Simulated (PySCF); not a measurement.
## Two-component Hartree-Fock for Ra⁷⁹⁺ (radium, charge +79)

Start: [He] 2s2 2p5; 2p1/2 filled at m_j = -1/2, +1/2; 2p3/2 filled at m_j = -1/2, +1/2, +3/2. Calculated with PySCF 2.14 in an even-tempered Gaussian basis (16 s from 73 bohr⁻², ratio 2.4; 13 p from 94 bohr⁻², ratio 2.4; 5 d from 320 bohr⁻², ratio 2.6; 4 f from 480 bohr⁻², ratio 2.6): generalised Hartree-Fock with the X2C-1e Hamiltonian and a Gaussian nucleus; one run each with spin-orbit coupling (SO) switched off, then screened by Boettger's factors.

```
spinor shell  electrons  ε, spin-free (eV)  ε, screened SO (eV)  weight of nominal j (screened SO)  rms radius, screened SO (bohr)
       1s1/2          2          -113013.1            -112943.2                              1.000                          0.0163
       2s1/2          2           -27138.5             -27118.8                              1.000                          0.0648
       2p1/2          2           -24212.4             -26549.6                              1.000                          0.0543
       2p3/2          3           -24212.4             -23348.4                              1.000                          0.0628
```

```csv
quantity,spin-free,screened SO
E (hartree),-15450.03343,-15529.36999
M_J,3/2,3/2
⟨J²⟩,3.750,3.750
⟨L²⟩,2.000,2.057
⟨S²⟩,0.750,0.808
```

Each row is a mean over spinors that exchange with the open shell spreads, by up to 81.226 eV (2s1/2).

Breit and QED terms are absent; they matter most for the inner s and p1/2 levels.

Densities and radii are taken from the X2C orbitals without a picture-change correction, which distorts them close to the nucleus.

Without spin-orbit coupling the j labels of p, d and f shells carry no meaning; the spin-free column gives the mean over the occupied spinors of each nl shell.
